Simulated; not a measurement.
Someone proposes this structure and relaxes it. C4H9Si (intended: SMILES C=C[Si](C)C), positions of C2 and Si3 exchanged.

```xyz
14

C      2.3526    -0.6269    -0.1292
C     -0.3120     0.3192    -0.4433
Si     1.5062     0.4121    -0.1034
C     -1.3541     1.6361     0.4542
C     -1.0959    -1.4129    -0.3802
H      2.0077    -1.6390    -0.2460
H      3.4180    -0.5037    -0.0058
H      1.9318     1.4027     0.0109
H     -2.2263     1.9278    -0.1229
H     -1.7005     1.2634     1.4184
H     -0.7663     2.5323     0.6379
H     -0.9709    -1.8540     0.6067
H     -0.6301    -2.0775    -1.1001
H     -2.1603    -1.3798    -0.5973
```
Charge 0, spin multiplicity 2.

Problem. What does the optimisation end at, by PBE0/def2-TZVP, unrestricted?

Solution. After 17 energy evaluations the energy has fallen by 232.8 kcal/mol and the atoms keep their exchanged places: the bonds relax to give the isomer H2C–SiH–C(CH3)2, not the intended structure. Against the start: Newly counted as bonds: C2–C4 (1.90 → 1.49 Å), C2–C5 (1.90 → 1.49 Å). The end point (Cs): minimum.

Final geometry:
```xyz
14

C      2.4837    -0.8233    -0.3739
C     -0.4200     0.2174     0.0806
Si     1.3449     0.4330    -0.0078
C     -1.3326     1.3523     0.4024
C     -1.0720    -1.1019    -0.1615
H      2.1938    -1.8476    -0.5782
H      3.5495    -0.6289    -0.4132
H      1.8352     1.8049     0.2581
H     -2.0560     1.5133    -0.4080
H     -1.9247     1.1342     1.3011
H     -0.8034     2.2924     0.5703
H     -1.6523    -1.4148     0.7164
H     -0.3609    -1.8960    -0.3931
H     -1.7854    -1.0353    -0.9933
```

Another start of this set ends 25.2 kcal/mol lower at this level (the intended structure, SMILES C=C[Si](C)C; C1). At the end point <S²> = 0.81. Bonds are judged by distance (1.2 times the sum of covalent radii, 1.32 for bridging hydrogen, 1.5 where pieces are held stiffly; atoms across a flat four-ring of two O, N, S or halogen bridges, and doubly bridged s-block atoms, are not joined).
